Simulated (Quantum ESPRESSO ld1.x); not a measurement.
Question: Species: Pa LXXIII. Configuration: [Ar] 3d1. Method: scalar-relativistic Kohn-Sham, LDA (Slater exchange, VWN5 correlation), spin-polarised, spherical densities, point nucleus; open shells are filled with parallel spins first; computed with ld1.x of Quantum ESPRESSO 7.5. Some entries of the table are withheld. Estimate them.

orbital  occ.  eigenvalue (eV)  <r> (bohr)
1s up       1          -119005     0.01386
1s down     1          -119005     0.01386
2s up       1         -26920.8     0.05786
2s down     1         -26913.5     0.05785
2p up       3         -23440.1     0.05365
2p down     3         -23433.8     0.05364
3s up       1         -10485.9      0.1424
3s down     1         -10476.9      0.1425
3p up       3              (1)      0.1439
3p down     3              (2)      0.1440
3d up       1         -8767.11      0.1284
3d down     0         -8756.15      0.1285
4s up       0              (3)      0.2699
4s down     0              (4)      0.2700
4p up       0         -5072.30         (5)
4p down     0         -5069.15         (6)

Answer: 
(1) 3p up eigenvalue (eV): -9488.67
(2) 3p down eigenvalue (eV): -9479.89
(3) 4s up eigenvalue (eV): -5469.24
(4) 4s down eigenvalue (eV): -5465.94
(5) 4p up <r> (bohr): 0.2774
(6) 4p down <r> (bohr): 0.2775

The run behind this took 0.68 s on one thread (processor not recorded).
